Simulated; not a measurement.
C$_{2}$H$_{8}$OSi$_{2}$, SMILES `C=CO[SiH2][SiH3]` at its PBE0-D4/def2-TZVP geometry, where that method's forces vanish. Total charge 0; spin multiplicity 1.

```xyz
13

C     2.5688    0.9711    0.0480
C     1.2620    1.0519   -0.1467
O     0.5917    0.2214   -0.9809
Si   -1.0508   -0.0241   -0.9455
Si   -1.6726   -1.4230    0.8314
H     3.0552    1.6773    0.7061
H     3.1669    0.2152   -0.4451
H     0.6567    1.8137    0.3448
H    -1.3891   -0.6273   -2.2573
H    -1.7372    1.2937   -0.8105
H    -3.1489   -1.6158    0.8095
H    -1.2918   -0.8046    2.1300
H    -1.0108   -2.7494    0.7161
```

What forces (eV/Å) does ωB97M-V/def2-TZVPP give on these atoms in the Gaussian-basis code of the program? (Estimate.)

The program gave:
```
C1   0.010  0.004  0.008
C2   0.203  0.254  0.254
O3  -0.084 -0.186 -0.193
Si4 -0.204 -0.005 -0.079
Si5 -0.019 -0.048  0.060
H6  -0.045 -0.052 -0.046
H7  -0.062  0.051  0.026
H8   0.043 -0.055 -0.042
H9   0.031  0.068  0.155
H10  0.078 -0.139 -0.010
H11  0.166  0.024  0.000
H12 -0.042 -0.067 -0.144
H13 -0.075  0.151  0.011
```

Wall-clock times of runs on this molecule (13 atoms): PBE0-D4/def2-TZVPP single point, 3.9 s; B97M-V/def2-TZVPP single point, 13 s; PBE0-D4/def2-TZVP relaxation, 73 s; PBE0-D4/def2-TZVP vibrational analysis, 3.8 min. They ran on 4 threads of Arm Neoverse V1. The hosts were shared with other jobs. The program was a development build.
